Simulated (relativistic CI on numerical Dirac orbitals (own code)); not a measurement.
Method of calculation: Dirac-Coulomb-Breit CI, orbitals from a KLI potential per configuration, a model potential for QED, unscaled Slater integrals (own radial code, finite nucleus).

CI space (outside the closed core [Ne]): 3s²3p⁶3d⁵, 3s²3p⁵3d⁶, 3s²3p⁴3d⁷, 3s3p⁶3d⁶, 3p⁶3d⁷, 3s3p⁵3d⁷, 3s²3p⁶3d⁴4s, 3s²3p⁶3d⁴4p, 3s²3p⁴3d⁶4s, 3s²3p⁶3d⁴4d, 3s²3p⁵3d⁵4s, 3s²3p⁶3d⁴4f, 3s²3p⁶3d³4s², 3s²3p⁴3d⁶4p, 3s²3p⁵3d⁵4p, 3s²3p⁶3d³4s4p, 3s3p⁵3d⁶4s, 3s²3p⁶3d³4s4d, 3s²3p⁶3d⁴5s, 3s²3p⁶3d³4p², 3s²3p⁵3d⁴4s², 3s3p⁶3d⁵4s, 3s²3p⁶3d⁴5d, 3s²3p⁶3d⁴5g, 3s²3p⁶3d³4d², 3p⁶3d⁵4s². Levels of other configurations are missing.

At this charge energies of transitions that change n are usually good to better than 1 %, and those within a shell (Δn = 0) to a few per cent.

Outline of the computed level scheme of Cn XC. Lowest level of each configuration: 3s²3p⁶3d⁵ ²D5/2 at 0.00 eV; 3s²3p⁵3d⁶ ⁴G°11/2 at 1031.18 eV.

Some strong electric-dipole decays among the lowest 45 levels: 3s²3p⁵3d⁶ ²D°5/2 → 3s²3p⁶3d⁵ ²D5/2 (1.3e+13 s⁻¹); 3s²3p⁵3d⁶ ²P°3/2 → 3s²3p⁶3d⁵ ²D5/2 (1.1e+13 s⁻¹); 3s²3p⁵3d⁶ ²F°7/2 → 3s²3p⁶3d⁵ ²D5/2 (3.8e+12 s⁻¹); 3s²3p⁵3d⁶ ⁴D°7/2 → 3s²3p⁶3d⁵ ²D5/2 (1.2e+12 s⁻¹); 3s²3p⁵3d⁶ ²P°3/2 → 3s²3p⁶3d⁵ ²D5/2 (2.5e+11 s⁻¹); 3s²3p⁵3d⁶ ⁶F°9/2 → 3s²3p⁶3d⁵ ⁴G7/2 (1.1e+11 s⁻¹); 3s²3p⁵3d⁶ ²P°1/2 → 3s²3p⁶3d⁵ ⁴D3/2 (5.9e+10 s⁻¹); 3s²3p⁵3d⁶ ²D°5/2 → 3s²3p⁶3d⁵ ⁴G7/2 (5.4e+10 s⁻¹).

LS names give the leading component of a level, which can be under half, so a name can repeat, a term be missing and a line seem to break the LS rules.

Run time: the calculation behind this needed 19 s (wall time) on one thread (processor not recorded).
